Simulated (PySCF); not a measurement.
Al(H)2(Me)(AsH3) (CH8AlAs), SMILES [AsH3].[CH3][AlH2] (of its parts, which are bonded in the computed structure), neutral, multiplicity 1.

The structure is a stationary point at PBE0-D3(BJ)/def2-SVP.

These are B3LYP/def2-TZVP in PySCF values and carry that method's errors.

Symmetry labels are those of the subgroup Cs that the program uses (full group Cs).

Computed valence orbital energies around the gap with their symmetry:
| orbital | symmetry | energy (eV) |
|---|---|---|
| HOMO−7 | A' | -11.34 |
| HOMO−6 | A" | -11.32 |
| HOMO−5 | A' | -11.05 |
| HOMO−4 | A" | -10.34 |
| HOMO−3 | A' | -10.30 |
| HOMO−2 | A' | -8.35 |
| HOMO−1 | A" | -7.48 |
| HOMO | A' | -7.31 |
| LUMO | A' | -0.52 |
| LUMO+1 | A' | -0.39 |
| LUMO+2 | A" | -0.37 |
| LUMO+3 | A' | 0.74 |
